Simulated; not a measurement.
Total energies of (H2Al-mu-Me)2 (C2H10Al2) from the program at r2SCAN-D4/def2-TZVPD, gas phase (1 Eh = 27.2114 eV = 2625.5 kJ/mol). The reference geometry is relaxed at PBE-D4/def2-SVP.

| state | geometry | energy (Eh) |
| --- | --- | --- |
| charge 0 singlet | reference | -567.01670 |
| charge -1 doublet | reference | -566.99314 |
| free Al atom (doublet) | – | -242.33061 |
| free H atom (doublet) | – | -0.49993 |
| free C atom (triplet) | – | -37.83299 |

(1) Work out the vertical electron affinity, to the doublet.

(2) What is the binding energy per atom against free atoms?

(1) E(charge 0 singlet) − E(charge -1 doublet) = -567.01670 − (-566.99314) = -0.02356 Eh = -0.64 eV; negative, so the extra electron isn't bound.

(2) Atoms: 2 × (-242.33061) + 10 × (-0.49993) + 2 × (-37.83299) = -565.32650 Eh. Binding: -565.32650 − (-567.01670) = 1.69020 Eh = 45.99 eV, or 3.29 eV for each of 14 atoms (no zero-point energy, no counterpoise term).

At r2SCAN-D4/def2-TZVPD the highest occupied level of the charge -1 doublet lies above zero (up to 1.95 eV). By energy differences it is unbound by 0.64 eV (vertical, against the charge 0 singlet, at r2SCAN-D4/def2-TZVPD) and held by the finite basis.

Run times: of two timed runs behind this (r2SCAN-D4/def2-TZVPD single point; inputs of 14 atoms), the shorter took 9 s of wall time and the longer 41 s, on 4 threads of Intel Xeon at 2.5 GHz. Launch command: `dft run in.yaml --threads 4 --pin off --events-out ev --progress --plain --max-ram 3916MiB`. The hosts were shared, so the times are rough. The program was a development build.
